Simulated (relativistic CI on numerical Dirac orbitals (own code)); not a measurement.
Sensitivity of the levels of Ra³⁵⁺ to α and to the nuclear radius

Computed by Dirac-Coulomb-Breit CI, KLI orbitals optimised for each configuration, derivatives by finite differences, unscaled Slater integrals, QED left out (own radial code, finite nucleus).

Configurations in the expansion (outside the closed core [Kr] 4d10): 4f7.

With x = (α/α₀)² − 1 an excitation energy changes as ω = ω₀ + qx; K = 2q/ω₀ is the relative enhancement. Terms are leading LS components, so labels can repeat. The field-shift factor is F = δν/δ⟨r²⟩ for the transition from the lowest level.

Lowest level 4f7 8S°_7/2.

```tsv
Level	ω₀ (cm⁻¹)	q (cm⁻¹)	K	F (GHz/fm²)
4f7 8S°_7/2	57915.3	-17880	-0.618	-0.173
4f7 6P°_5/2	95754.0	16000	0.334	2.8
4f7 4H°_9/2	100899.8	5917	0.117	2.24
4f7 6I°_7/2	105887.3	39890	0.753	4.61
4f7 6I°_17/2	110192.0	10790	0.196	2.86
4f7 6P°_3/2	116537.6	39450	0.677	4.76
4f7 6I°_11/2	120515.1	22210	0.369	3.73
4f7 6I°_13/2	126330.3	23880	0.378	3.98
4f7 6I°_15/2	133289.7	42120	0.632	5.36
4f7 6I°_9/2	133588.9	34360	0.514	4.77
4f7 4D°_7/2	140924.6	36110	0.512	4.99
4f7 4G°_5/2	150433.1	34970	0.465	5.08
4f7 6G°_11/2	157158.1	25350	0.323	4.61
```

At this charge energies of transitions that change n are usually good to better than 1 %, and those within a shell (Δn = 0) to a few per cent. Terms inside the open d or f shell come out 10 to 20 % too wide with unscaled integrals.
